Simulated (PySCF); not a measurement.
## Rn⁺: ionisation energy

Rn⁺ [Xe] 4f14 5d10 6s2 6p5 (2P) → Rn²⁺ [Xe] 4f14 5d10 6s2 6p4 (3P), as a difference of total energies. Calculation: PySCF 2.14, in x2c-QZVPPall; scalar relativity by spin-free X2C-1e. Correlated levels: valence: [Xe] 4f14 5d10 frozen; valence and next inner shell: [Kr] 4d10 4f14 frozen. The calculations carry no spin-orbit coupling.

```
                                method  ionisation energy (eV)
                                   UHF                  18.839
                                   LDA                  20.176
                                   PBE                  19.824
                                  PBE0                  19.865
                                r2SCAN                  19.808
                                  ROHF                  18.873
                         MP2 (valence)                  19.630
                     SCS-MP2 (valence)                  19.652
    MP2 (valence and next inner shell)                  19.853
SCS-MP2 (valence and next inner shell)                  19.801
```

Q: How much does correlation contribute at MP2 (valence and next inner shell)?

A: 19.853 − (18.839) = 1.014 eV, measured against UHF.

Spin-orbit coupling is strong in these open shells (close to jj coupling). The scalar numbers leave it out and a first-order estimate fails, so it can dominate the gap to the real levels.

For comparison: 18.99 ± 0.06 eV (theoretical estimate listed by NIST; NIST Atomic Spectra Database, ionization energies).
